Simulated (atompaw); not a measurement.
## Cutoff test, lawrencium, PAW (atompaw)

| Item | Value |
| --- | --- |
| Element | Lr (Z = 103) |
| Generator | atompaw 4.2.0.5 |
| Type | PAW |
| Functional | PBE |
| Relativity | scalar-relativistic |
| Frozen core | [Xe] 4f14 5d10 5f14 |
| Valence charge | 11 |
| Reference configuration | 6s2 6p6 6d1 7s1.5 7p0 (charge +0.5) |
| Partial waves | 6s (bound): rc 1.60 bohr; 7s (bound): rc 2.20 bohr; 6p (bound): rc 2.70 bohr; 7p (bound, empty): rc 2.85 bohr; 6d (bound): rc 2.85 bohr; 6d channel at 0.05 Ry: rc 2.80 bohr; 6f channel at 0.25 Ry: rc 2.85 bohr |
| Local potential | troulliermartins scheme with l = 4 at 0 Ry, radius 1.95 bohr |
| Core correction | smooth core density matched at 2.40 bohr |
| Augmentation charge | sinc compensation charge, radius 2.15 bohr; PAW radius 2.85 bohr; waves and projectors: custom rrkj gramschmidtortho |

The pseudo-atom Hamiltonian at the reference potential is diagonalised in spherical Bessel functions j_l(qr) that vanish at 20 bohr, with q² up to the cutoff. All-electron valence levels (Ry): 6s -5.4549, 7s -0.5848, 6p -2.4250, 7p -0.2402, 6d -0.3050.

How do the lowest levels (Ry) of each channel move with the cutoff, and are there ghosts?

| cutoff (Ry) | s #1 | s #2 | s #3 | p #1 | p #2 | d #1 | d #2 | f #1 | Σ f·Δε (mRy) |
| --- | --- | --- | --- | --- | --- | --- | --- | --- | --- |
| 8 | -5.2969 | -0.5244 | -0.1032 | -2.4011 | -0.2401 | -0.2939 | -0.0347 | 0.0191 | 560.8 |
| 12 | -5.4174 | -0.5737 | -0.1116 | -2.4245 | -0.2401 | -0.3047 | -0.0360 | 0.0191 | 94.5 |
| 18 | -5.4521 | -0.5844 | -0.1133 | -2.4248 | -0.2402 | -0.3050 | -0.0361 | 0.0191 | 6.9 |
| 21 | -5.4540 | -0.8754 | -0.5841 | -2.4249 | -0.2402 | -3.3363 | -0.3050 | 0.0191 | 3.1 |
| 30 | -5.4548 | -4.0356 | -0.5844 | -2.4249 | -0.2402 | -13.7088 | -0.3050 | 0.0191 | 0.9 |
| 40 | -5.4548 | -4.9974 | -0.5847 | -2.4249 | -0.2402 | -14.9827 | -0.3050 | 0.0191 | 0.4 |
| 400 | -5.4550 | -5.0623 | -0.5847 | -2.4250 | -0.2402 | -15.0361 | -0.3050 | 0.0191 | 0.0 |

Result: ghost states, extra bound levels that the all-electron valence spectrum of the same l lacks: d at -204.6 eV, s at -68.9 eV (a true bound ghost makes a file unfit for plane-wave use); 10 mRy is reached at 18 Ry and 1 mRy at 30 Ry.

Run time: the atompaw run behind this took 47 s of wall time on one thread (processor not recorded).
